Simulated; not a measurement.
Kinetic energies: the exact non-interacting value of the Kohn-Sham orbitals and orbital-free approximations, in hartree. Species: Ca [Ar] 4s2; Ne [Ne]. Method: non-relativistic Kohn-Sham, PBE, spin-polarised, spherical densities, point nucleus; computed with a radial shooting solver on a logarithmic mesh with Libxc functionals. Every spin shell is full or empty, so the densities are truly spherical. Functionals are evaluated on that one density, not self-consistently.

\begin{tabular}{lrr}
functional & Ca & Ne \\ \hline
exact & 676.672 & 128.563 \\
Thomas-Fermi & 629.68 & 117.57 \\
von Weizsacker & 383.41 & 90.329 \\
TF + vW & 1013.1 & 207.90 \\
TF + vW/9 & 672.28 & 127.61 \\
TF + vW/5 & 706.36 & 135.64 \\
LC94 & 677.24 & 128.35 \\
APBEK & 678.04 & 128.53 \\
Pearson & 667.15 & 125.31 \\
LKT & 865.63 & 175.57 \\
PG1 & 828.40 & 167.19 \\
DePristo-Kress & 676.74 & 128.04 \\
Ernzerhof & 675.80 & 128.76 \\
\end{tabular}

Of two timed runs behind this, the shorter took 0.16 s of wall time and the longer 0.23 s, on one thread (processor not recorded).
